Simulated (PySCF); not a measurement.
In(F)(OH)2(SH2) (FH₄InO₂S), SMILES S.[F][In]([OH])[OH] (of its parts, which are bonded in the computed structure), neutral, multiplicity 1.

Geometry: B3LYP-D3(BJ)/def2-SVP. The def2 effective core potentials stand for the cores of In; spin–orbit coupling is left out. One conformer was computed; it need not be the lowest.

The numbers are results of PySCF with PBE/def2-TZVP, not measurements.

The molecule is in vacuum.

| Property | Value |
|---|---|
| total energy | -840.80374 hartree |
| highest occupied level | -6.84 eV |
| lowest empty level | -2.69 eV |
| orbital gap | 4.15 eV |
| dipole moment | 2.07 D |
| quadrupole, principal values (traceless, Buckingham form, about the centre of nuclear charge) | -14.47, 5.08, 9.39 D·Å |
| mean static polarisability | 66.1 bohr³ (9.80 Å³) |
| polarisability, principal values | 57.2, 65.4, 75.7 bohr³ |
